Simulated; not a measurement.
`N#[C][SnH]([F])[F]` + `O[SiH3]` → `[F][SnH]([F])[O][SiH3]` + `C#N` at 500 K and 1 bar (ligand exchange at the Sn–C bond).

Isolated molecules relaxed with PBE0-D4/def2-TZVP; ΔE leaves out vibrations. CCSD(T)/CBS adds triple-zeta CCSD(T) − MP2 to the extrapolated MP2 energy (def2 sets, frozen cores). This one scheme is used for every species. Elements past krypton have def2 core potentials. For Sn outer-core shells are correlated without core-valence functions, which leaves a few kJ/mol of doubt a bond. Each species was taken in one conformer, which may not be the lowest.

| species | CCSD(T)/CBS energy (Eh) | H − E (kJ/mol) | S (J/(mol·K)) |
| --- | --- | --- | --- |
| `N#[C][SnH]([F])[F]` | -507.00240 | 89.6 | 401.7 |
| `O[SiH3]` | -366.69042 | 127.4 | 292.9 |
| `[F][SnH]([F])[O][SiH3]` | -780.38706 | 157.0 | 472.6 |
| `C#N` | -93.32098 | 60.1 | 220.8 |

H − E and S are ideal-gas, rigid-rotor, harmonic terms from PBE0-D4/def2-TZVP, for one conformer and one mirror image of each species. 1 Eh = 2625.50 kJ/mol, R = 8.31446 J/(mol·K).

**Question.** By hand: ΔE, ΔH, ΔS and ΔG.

**Answer.** ΔE = (-780.38706) + (-93.32098) − (-507.00240) − (-366.69042) = -0.01522 Eh = -40.0 kJ/mol. Δ(H − E) = 157.0 + 60.1 − 89.6 − 127.4 = 0.1, so ΔH = -39.9 kJ/mol. ΔS = 472.6 + 220.8 − 401.7 − 292.9 = -1.2 J/(mol·K). ΔG = -39.9 − 500 × (-1.2)/1000 = -39.3 kJ/mol.

**Question.** By hand: the equilibrium constant, and the temperature at which ΔG would vanish if ΔH and ΔS stayed fixed.

**Answer.** log₁₀ K = −ΔG/(RT ln 10) = 4.1. ΔG = 0 at ΔH/ΔS = 33250 K, far beyond where these terms or the molecules hold.

The number of gas molecules stays the same, so ΔS is small and ΔH decides. A doubt of 5 kJ/mol in ΔE shifts log₁₀ K by 0.5 here. Other conformers and mirror images would add mixing entropy, several J/(mol·K) or more a flexible species. Modes under 60 cm⁻¹, often nearly free rotors, make the harmonic entropy too high. These are equilibria of isolated gas molecules and say nothing of rates. Largest T1 diagnostic: 0.015 (customary marks: 0.02 for closed shells, 0.045 for open ones).

Wall-clock times of runs on species here (3 to 9 atoms): PBE0-D4/def2-TZVP relaxation (4 runs), 1.3 to 48 s each; PBE0-D4/def2-TZVP vibrational analysis (4 runs), 3.6 s to 1.9 min each. They ran on 2 to 4 threads (processor not recorded). The program was a development build.
